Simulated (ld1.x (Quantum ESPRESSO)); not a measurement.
**Building the PAW potential for Tl (LDA (PZ), scalar-relativistic).**

- Element: thallium (Tl)
- Generator: ld1.x (Quantum ESPRESSO) 7.5
- Type: PAW
- Functional: LDA (PZ)
- Relativity: scalar-relativistic
- Frozen core: [Xe] 4f14 5d10
- Valence charge: 3
- Reference configuration: 6s2 6p0.5 (charge +0.5)
- Partial waves: 6s (bound): rcut 1.50, rcutus 1.95 bohr; 6s channel at 0.55 Ry: rcut 1.50, rcutus 1.95 bohr; 6p (bound): rcut 1.95, rcutus 2.40 bohr; 6p channel at 1.35 Ry: rcut 1.95, rcutus 2.40 bohr; 6d channel at 0.15 Ry: rc 2.50 bohr
- Local potential: the d channel
- Core correction: Bessel-smoothed model core inside 1.00 bohr
- Augmentation charge: PSQ, radius 1.45 bohr

Task: Is a potential produced?

Result: No. ld1.x (Quantum ESPRESSO) 7.5 stopped with "new_paw_hamiltonian: negative rho": the spherical valence density built from the smooth waves and the augmentation charge turned negative at some radius.

Run time: the run behind this lasted 0.18 s of wall time on one thread (processor not recorded).
